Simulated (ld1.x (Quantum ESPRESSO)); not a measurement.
## Pseudopotential generation for mendelevium (Md): TM, LDA (PZ), scalar-relativistic.

- Element: Md
- Generator: ld1.x (Quantum ESPRESSO) 7.5
- Type: norm-conserving Troullier–Martins (Kleinman–Bylander form)
- Functional: LDA (PZ)
- Relativity: scalar-relativistic
- Frozen core: [Xe] 4f14 5d10 5f12
- Valence charge: 11
- Reference configuration: 6s2 6p6 6d0 7s0 7p0 (charge +3)
- Partial waves: 6p (bound): rc 1.80 bohr; 6d (bound, empty): rc 2.90 bohr; 6s (bound): rc 1.25 bohr
- Local potential: the s channel
- Core correction: Bessel-smoothed model core inside 0.65 bohr

All-electron outer shells of the reference configuration (LDA (PZ), scalar-relativistic, ld1.x):

```csv
shell,level (eV),outermost node (bohr),outermost maximum (bohr)
6s,-92.38,0.65,1.12
6p,-54.21,0.75,1.35
5f,-36.04,0.36,0.80
7s,-25.03,1.43,2.61
6d,-23.87,0.88,1.91
7p,-17.11,1.81,3.35
```

Question: Estimate the cutoffs (Ry, on a coarse ladder) from which the occupation-weighted sum of valence levels, in a spherical-Bessel basis at the reference potential, stays within 10 and 1 mRy of its value at 400 Ry.

Answer: 80 Ry and 140 Ry.

Question: What does a ghost test show?

Answer: No extra level below or beside the all-electron valence levels (p, d, s, f tested).

Question: Which valence shell sets the plane-wave cutoff?

Answer: 6s: its level needs 140 Ry to come within 1 mRy, against 60 Ry for 6p.

Question: Tests: 6s2 6p6 6d1 7s2 7p0; 6s2 6p6 6d1 7s1 7p0; 6s2 6p6 6d1 7s0 7p0; 6s2 6p6 6d1.5 7s1.5 7p0; 6s2 6p6 6d1 7s1.5 7p0; 6s2 6p6 6d0 7s2 7p0; 6s1 6p6 6d1 7s2 7p0. Which has the largest error in its energy relative to the reference configuration, and how large is it?

Answer: 6s2 6p6 6d0 7s2 7p0, with +107 meV (all-electron minus pseudo) on -36.43 eV.

The run behind this took 3.2 s of wall time on one thread (processor not recorded).
